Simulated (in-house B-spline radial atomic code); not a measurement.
Successive ionisation energies of plutonium; each step leads to the configuration of the next row (after the last: bare). Dirac energy differences include first-order Breit, QED and recoil terms. NIST's values go from ground level to ground level; the uncertainty of those that are theory runs from under 0.1 % in few-electron ions to several per cent in heavy many-electron ones. Computed with an all-electron radial atomic-structure program (B-spline basis): Dirac-Hartree-Fock, jj configuration that fills j = l - 1/2 first, finite nuclei.

A number in brackets counts the electrons of a j subshell.

| ion | configuration | ionisation energy (eV) | tabulated value (eV) | tabulated kind | computed minus tabulated (eV) | highest orbital | largest mean radius (bohr) |
| --- | --- | --- | --- | --- | --- | --- | --- |
| Pu83+ | [Ne] 3s1 | 12841.6 | 12840 | tabulated theory | 2 | 3s1/2 | 0.13193 |
| Pu84+ | [He] 2s2 2p6 | 26482.5 | 26480 | tabulated theory | 3 | 2p3/2 | 0.053915 |
| Pu85+ | [He] 2s2 2p1/2(2) 2p3/2(3) | 26933.0 | 26920 | tabulated theory | 13 | 2p3/2 | 0.05374 |
| Pu86+ | [He] 2s2 2p1/2(2) 2p3/2(2) | 27387.1 | 27400 | tabulated theory | -13 | 2p3/2 | 0.053566 |
| Pu87+ | [He] 2s2 2p1/2(2) 2p3/2(1) | 27844.5 | 27840 | tabulated theory | 5 | 2p3/2 | 0.053392 |
| Pu88+ | [He] 2s2 2p1/2(2) | 32784.2 | 32800 | tabulated theory | -16 | 2p1/2 | 0.053219 |
| Pu89+ | [He] 2s2 2p1/2(1) | 33386.0 | 33400 | tabulated theory | -14 | 2p1/2 | 0.052996 |
| Pu90+ | [He] 2s2 | 34145.6 | 34100 | tabulated theory | 46 | 2s1/2 | 0.052774 |
| Pu91+ | [He] 2s1 | 34623.6 | 34625.8 | tabulated theory | -2 | 2s1/2 | 0.052578 |
| Pu92+ | 1s2 | 136294.5 | 136305.1 | tabulated theory | -11 | 1s1/2 | 0.013159 |
| Pu93+ | 1s1 | 138638.6 | 138640.2 | tabulated theory | -2 | 1s1/2 | 0.013089 |

**Question.** Where is the largest jump?

**Answer.** From Pu91+ to Pu92+, by a factor of 3.94 (34624 to 136290 eV); the highest orbital goes from 2s1/2 to 1s1/2.

Run times: 11 timed runs behind this took 0.09 to 0.41 s of wall time each (median 0.19 s), on one thread (processor not recorded).
